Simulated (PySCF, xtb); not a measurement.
C3H4BrF, SMILES FC1(Br)CC1.

xtb with GFN2-xTB at its own geometry gives an orbital gap of 4.96 eV and a dipole moment of 3.51 D.

Geometry: B3LYP-D3(BJ)/def2-SVP.

What does PySCF with PBE0/def2-TZVP give? (Estimate from the structure and the level; the computed values follow.)

gap 7.48 eV (levels -7.81 and -0.33 eV), dipole 2.22 D.
